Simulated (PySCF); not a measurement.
CH$_{3}$Si, charge +1, singlet, geometry from GFN2-xTB (a state made from the parent by changing its charge), with bond 4-1 at 1.6 times its length; HF/6-31G* (PySCF).

Here is a job for PySCF.
```python
from pyscf import gto, scf

mol = gto.M(
    atom='''
C    -1.08417464    0.00728085   -0.00679304
Si    0.78388073   -0.00526421    0.00491151
H    -1.48875612   -0.60148259   -0.82507737
H    -1.72101707    1.63111640   -0.20552099
H    -1.49832506   -0.39068170    0.92807251
''',
    basis='6-31g*',
    charge=1,
    verbose=4,
)

mf = scf.RHF(mol)
mf.conv_tol = 1e-6
mf.kernel()
mf.analyze()
```

Question: What does PySCF print? Leave out banner, timings and long lists.

Answer: 
```
PySCF version 2.14.0

[INPUT] verbose = 4
[INPUT] num. atoms = 5
[INPUT] num. electrons = 22
[INPUT] charge = 1
[INPUT] spin (= nelec alpha-beta = 2S) = 0
[INPUT] symmetry False subgroup None
[INPUT] Mole.unit = angstrom
[INPUT] Symbol           X                Y                Z      unit          X                Y                Z       unit  Magmom
[INPUT]  1 C     -1.084174640000   0.007280850000  -0.006793040000 AA   -2.048793140799   0.013758812454  -0.012836985153 Bohr   0.0
[INPUT]  2 Si     0.783880730000  -0.005264210000   0.004911510000 AA    1.481319894024  -0.009947915162   0.009281408758 Bohr   0.0
[INPUT]  3 H     -1.488756120000  -0.601482590000  -0.825077370000 AA   -2.813341333070  -1.136637363794  -1.559170260876 Bohr   0.0
[INPUT]  4 H     -1.721017070000   1.631116400000  -0.205520990000 AA   -3.252250918001   3.082363273287  -0.388378383949 Bohr   0.0
[INPUT]  5 H     -1.498325060000  -0.390681700000   0.928072510000 AA   -2.831424008973  -0.738281414879   1.753802867638 Bohr   0.0

nuclear repulsion = 40.5607583551704
number of shells = 20
number of NR pGTOs = 90
number of NR cGTOs = 38
basis = 6-31g*
ecp = {}

******** <class 'pyscf.scf.hf.RHF'> ********
method = RHF
initial guess = minao
damping factor = 0
level_shift factor = 0
DIIS = <class 'pyscf.scf.diis.CDIIS'>
diis_start_cycle = 1
diis_space = 8
diis_damp = 0
SCF conv_tol = 1e-06
SCF conv_tol_grad = None
SCF max_cycles = 50
direct_scf = True
direct_scf_tol = 1e-13
Set gradient conv threshold to 0.001
Initial guess from minao.
init E= -328.049164715791
  HOMO = -0.231163404079165  LUMO = -0.0579217919628894  gap/eV = 4.71414
cycle= 1 E= -328.069621405435  delta_E= -0.0205  |g|= 0.266  |ddm|= 1.78
  HOMO = -0.630357639237459  LUMO = -0.2608974034367  gap/eV = 10.05353
cycle= 2 E= -328.105720376461  delta_E= -0.0361  |g|= 0.0779  |ddm|= 0.641
  HOMO = -0.604076497271284  LUMO = -0.222925591219428  gap/eV = 10.37164
cycle= 3 E= -328.108519846833  delta_E= -0.0028  |g|= 0.0297  |ddm|= 0.123
  HOMO = -0.609058805493445  LUMO = -0.221912319455375  gap/eV = 10.53479
cycle= 4 E= -328.108970769371  delta_E= -0.000451  |g|= 0.00911  |ddm|= 0.0487
  HOMO = -0.60902025382016  LUMO = -0.222704109604924  gap/eV = 10.51220
cycle= 5 E= -328.109021348302  delta_E= -5.06e-05  |g|= 0.0026  |ddm|= 0.0174
  HOMO = -0.609515010455977  LUMO = -0.2228373583412  gap/eV = 10.52203
cycle= 6 E= -328.10902825308  delta_E= -6.9e-06  |g|= 0.000706  |ddm|= 0.00644
  HOMO = -0.609549396014786  LUMO = -0.222793080823117  gap/eV = 10.52418
cycle= 7 E= -328.109028993457  delta_E= -7.4e-07  |g|= 0.000196  |ddm|= 0.00238
  HOMO = -0.609541658913952  LUMO = -0.222779841056213  gap/eV = 10.52433
Extra cycle  E= -328.109029041335  delta_E= -4.79e-08  |g|= 0.000106  |ddm|= 0.000423
converged SCF energy = -328.109029041335
**** SCF Summaries ****
Total Energy =                        -328.109029041335361
Nuclear Repulsion Energy =              40.560758355170435
One-electron Energy =                 -527.820753658960939
Two-electron Energy =                  159.150966262455142
Two-electron Coulomb Energy =          185.298986330992676
DFT Exchange-Correlation Energy =      -26.148020068537534
HOMO-LUMO gap [eV] =                    10.524325123523871
**** MO energy ****
MO #1   energy= -69.1097463384655  occ= 2
MO #2   energy= -11.4775613882117  occ= 2
MO #3   energy= -6.45866911482967  occ= 2
MO #4   energy= -4.55885982367069  occ= 2
MO #5   energy= -4.55865792436911  occ= 2
MO #6   energy= -4.5557628640693   occ= 2
MO #7   energy= -1.15046852084652  occ= 2
MO #8   energy= -0.83994243586767  occ= 2
MO #9   energy= -0.782315677406206 occ= 2
MO #10  energy= -0.657919792985037 occ= 2
MO #11  energy= -0.609541658913952 occ= 2
MO #12  energy= -0.222779841056213 occ= 0
MO #13  energy= -0.215964089789937 occ= 0
MO #14  energy= -0.0882484876874807 occ= 0
MO #15  energy= -0.023279920332294 occ= 0
MO #16  energy= 0.0728327970812286 occ= 0
MO #17  energy= 0.0864465797262399 occ= 0
MO #18  energy= 0.13579358773682   occ= 0
MO #19  energy= 0.191336241390392  occ= 0
 ** Mulliken pop on meta-lowdin orthogonal AOs  **
 ** Mulliken pop  **
pop of  0 C 1s            1.99998
pop of  0 C 2s            1.14153
pop of  0 C 3s            0.00175
pop of  0 C 2px           1.17278
pop of  0 C 2py           1.02277
pop of  0 C 2pz           1.15506
pop of  0 C 3px           0.00258
pop of  0 C 3py           0.00681
pop of  0 C 3pz           0.00096
pop of  0 C 3dxy          0.00043
pop of  0 C 3dyz          0.00290
pop of  0 C 3dz^2         0.00218
pop of  0 C 3dxz          0.00045
pop of  0 C 3dx2-y2       0.00285
pop of  1 Si 1s           2.00000
pop of  1 Si 2s           1.99996
pop of  1 Si 3s           1.78867
pop of  1 Si 4s           0.00897
pop of  1 Si 2px          1.99999
pop of  1 Si 2py          1.99999
pop of  1 Si 2pz          1.99999
pop of  1 Si 3px          0.94496
pop of  1 Si 3py          0.13805
pop of  1 Si 3pz          0.05550
pop of  1 Si 4px          0.01878
pop of  1 Si 4py          0.00019
pop of  1 Si 4pz          0.00082
pop of  1 Si 3dxy         0.00324
pop of  1 Si 3dyz         0.00002
pop of  1 Si 3dz^2        0.00392
pop of  1 Si 3dxz         0.00148
pop of  1 Si 3dx2-y2      0.01156
pop of  2 H 1s            0.82024
pop of  2 H 2s            0.00956
pop of  3 H 1s            0.84875
pop of  3 H 2s            0.00253
pop of  4 H 1s            0.82024
pop of  4 H 2s            0.00956
 ** Mulliken atomic charges  **
charge of    0C =     -0.51304
charge of    1Si =      1.02391
charge of    2H =      0.17020
charge of    3H =      0.14873
charge of    4H =      0.17020

WARN: System has nonzero charge 1; the dipole moment is origin-dependent.
Location of origin: [0. 0. 0.]

Dipole moment(X, Y, Z, Debye):  0.70109,  0.25194, -0.02647
```
